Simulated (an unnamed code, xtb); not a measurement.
# Ranking isomers of C4H12O2Si

6 gas-phase structures of C4H12O2Si, from a drawn sample of its isomers (lower ones may exist). Each was relaxed with GFN2-xTB; where two conformers were screened, the lower at r2SCAN-D4/def2-SVP is listed:

A. `CC(C)O[Si@H](C)O`, a singlet
B. `CCCCO[SiH2]O`, a singlet
C. `CC(C)(C)[SiH](O)O`, a singlet
D. `CCCO[Si@H](C)O`, a singlet
E. `CC(C)(C)O[SiH2]O`, a singlet
F. `CC[SiH](OC)OC`, a singlet

Question: Estimate their order in r2SCAN-D4/def2-SVP energy at these geometries, lowest first.

Answer: Calculated order at r2SCAN-D4/def2-SVP: C (0.000), A (0.103), D (0.214), E (0.473), B (0.841), F (0.995) eV.

Energies above the lowest of each column, in eV; the last columns are at B3LYP-D3(BJ)/def2-SVP geometries and were run for some of them only (a dash: not run or not comparable):

```tsv
structure	GFN2-xTB	HF/STO-3G	r2SCAN-D4/def2-SVP	B3LYP-D3(BJ)/def2-SVP	CCSD(T)/def2-SVP + ΔMP2/def2-TZVPP
C	0.518	0.329	0.000	0.000	0.000
A	0.465	0.002	0.103	0.044	0.211
D	0.644	0.000	0.214	0.148	0.355
E	0.000	0.539	0.473	0.373	0.558
B	0.236	0.548	0.841	0.743	–
F	1.045	0.214	0.995	–	–
```

CCSD(T)/def2-SVP + ΔMP2/def2-TZVPP puts C lowest of those it was run on; GFN2-xTB picks E, HF/STO-3G picks D. Flexible structures stand in one conformer each, not always the lowest. Frequencies (GFN2-xTB) were run for A, C, D, E alone. The ΔMP2 step shifts differences by up to 0.183 eV, which makes them less sure. ΔMP2 is the change of the MP2 energy from the smaller to the larger basis.

Over these structures GFN2-xTB departs from r2SCAN-D4/def2-SVP by 0.391 eV on average once a common shift is removed. The r2SCAN-D4/def2-SVP energy: about 2.4 s on a shared host (unnamed code).

Hardware used for the timed runs behind this: 4 threads of Arm Neoverse V1. The machines were shared with other jobs. The unnamed code was a development build.
